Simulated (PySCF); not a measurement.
Isomers of C8H13P, mass 140.075 u with the commonest isotopes. Computed with PBE0/pcSseg-1 in PySCF (dipole) on a GFN2-xTB geometry, gas phase. One conformer each, none proved a minimum here; rigid rotors.

**Question.** Order these by out-of-plane moment Σ m c² = (Ia + Ib − Ic)/2, largest first.
A. `[CH3:1][C:2]1=[CH:3][CH2:4][P:5]([CH:6]2[CH2:7][CH2:8]2)[CH2:9]1` with C4–P5–C6–C7 100°, C2–C3–C4–P5 14°, C3–C4–P5–C6 79°, P5–C6–C7–C8 108°, C4–P5–C9–C2 18°
B. `[CH:1]#[C:2][PH:3][CH:4]1[CH2:5][CH2:6][CH2:7][CH2:8][CH2:9]1` with C2–P3–C4–C5 53°, P3–C4–C5–C6 180°, C4–C5–C6–C7 57°, C5–C6–C7–C8 -58°, C6–C7–C8–C9 58°
C. `[CH3:1][c:2]1[cH:3][pH:4][cH:5][c:6]1[CH:7]([CH3:8])[CH3:9]` with C5–C6–C7–C8 -87°
D. `[CH2:1]=[P:2]1([CH2:3][CH3:4])[CH:5]=[CH:6][CH2:7][CH:8]=[CH:9]1` with C1–P2–C3–C4 -171°, C1–P2–C5–C6 -124°, C5–C6–C7–C8 -4°, C6–C7–C8–C9 -1°, C1–P2–C9–C8 106°
E. `[CH2:1]=[CH:2][P:3]=[C:4]=[C:5]([CH3:6])[CH:7]([CH3:8])[CH3:9]` with C1–C2–P3–C4 178°, C4–C5–C7–C8 31°
F. `[CH3:1][C:2]1=[CH:3][CH2:4][CH2:5][P:6]1[CH:7]1[CH2:8][CH2:9]1` with C5–P6–C7–C8 -99°, C2–C3–C4–C5 12°, C3–C4–C5–P6 -18°, C4–C5–P6–C7 -81°, P6–C7–C8–C9 -108°

**Answer.** D (107.77 u·Å²), B (99.45 u·Å²), E (97.91 u·Å²), A (73.02 u·Å²), F (56.76 u·Å²), C (46.59 u·Å²).

**Question.** Order these by dipole moment, largest first.
A. `[CH3:1][c:2]1[cH:3][pH:4][cH:5][c:6]1[CH:7]([CH3:8])[CH3:9]` with C5–C6–C7–C8 -87°
B. `[CH2:1]=[P:2]1([CH2:3][CH3:4])[CH:5]=[CH:6][CH2:7][CH:8]=[CH:9]1` with C1–P2–C3–C4 -171°, C1–P2–C5–C6 -124°, C5–C6–C7–C8 -4°, C6–C7–C8–C9 -1°, C1–P2–C9–C8 106°
C. `[CH2:1]=[CH:2][P:3]=[C:4]=[C:5]([CH3:6])[CH:7]([CH3:8])[CH3:9]` with C1–C2–P3–C4 178°, C4–C5–C7–C8 31°
D. `[CH3:1][C:2]1=[CH:3][CH2:4][CH2:5][P:6]1[CH:7]1[CH2:8][CH2:9]1` with C5–P6–C7–C8 -99°, C2–C3–C4–C5 12°, C3–C4–C5–P6 -18°, C4–C5–P6–C7 -81°, P6–C7–C8–C9 -108°

**Answer.** B (3.99 D), C (1.89 D), A (1.57 D), D (1.36 D).

**Question.** Order these by rotational constant A, smallest first.
A. `[CH2:1]=[CH:2][P:3]=[C:4]=[C:5]([CH3:6])[CH:7]([CH3:8])[CH3:9]` with C1–C2–P3–C4 178°, C4–C5–C7–C8 31°
B. `[CH2:1]=[P:2]1([CH2:3][CH3:4])[CH:5]=[CH:6][CH2:7][CH:8]=[CH:9]1` with C1–P2–C3–C4 -171°, C1–P2–C5–C6 -124°, C5–C6–C7–C8 -4°, C6–C7–C8–C9 -1°, C1–P2–C9–C8 106°
C. `[CH3:1][c:2]1[cH:3][pH:4][cH:5][c:6]1[CH:7]([CH3:8])[CH3:9]` with C5–C6–C7–C8 -87°
D. `[CH:1]#[C:2][PH:3][CH:4]1[CH2:5][CH2:6][CH2:7][CH2:8][CH2:9]1` with C2–P3–C4–C5 53°, P3–C4–C5–C6 180°, C4–C5–C6–C7 57°, C5–C6–C7–C8 -58°, C6–C7–C8–C9 58°
E. `[CH3:1][C:2]1=[CH:3][CH2:4][P:5]([CH:6]2[CH2:7][CH2:8]2)[CH2:9]1` with C4–P5–C6–C7 100°, C2–C3–C4–P5 14°, C3–C4–P5–C6 79°, P5–C6–C7–C8 108°, C4–P5–C9–C2 18°

**Answer.** B (1883 MHz), C (2028 MHz), A (2127 MHz), D (2327 MHz), E (2531 MHz).

```
          SMILES  point group  Ia (u·Å²)  Ib (u·Å²)  Ic (u·Å²)      κ  μa (D)  μb (D)  μc (D)
C=CP=C=C(C)C(C)C           C1     237.64     719.86     761.68  -0.95    1.46    0.01    1.21
C=P1(CC)C=CCC=C1           C1     268.38     422.52     475.36  -0.68    2.51    3.07    0.38
Cc1c[pH]cc1C(C)C           C1     249.21     478.51     634.55  -0.58    1.24    0.84    0.46
    C#CPC1CCCCC1           C1     217.16     586.78     605.03  -0.97    1.36    0.68    0.32
  CC1=CCCP1C1CC1           C1     248.27     433.17     567.93  -0.52    0.31    0.25    1.30
CC1=CCP(C2CC2)C1           C1     199.65     546.39     600.02  -0.90    0.79    0.70    0.98
```

Cost: 6 timed runs behind this (PBE0/pcSseg-1 NMR shielding; inputs of 22 atoms) took 47 s to 2.2 min of wall time each (median 79 s), on one thread of Intel Xeon 6975P-C or Intel Xeon Platinum 8488C (where recorded). Some hosts were shared with other jobs, which can slow a run.
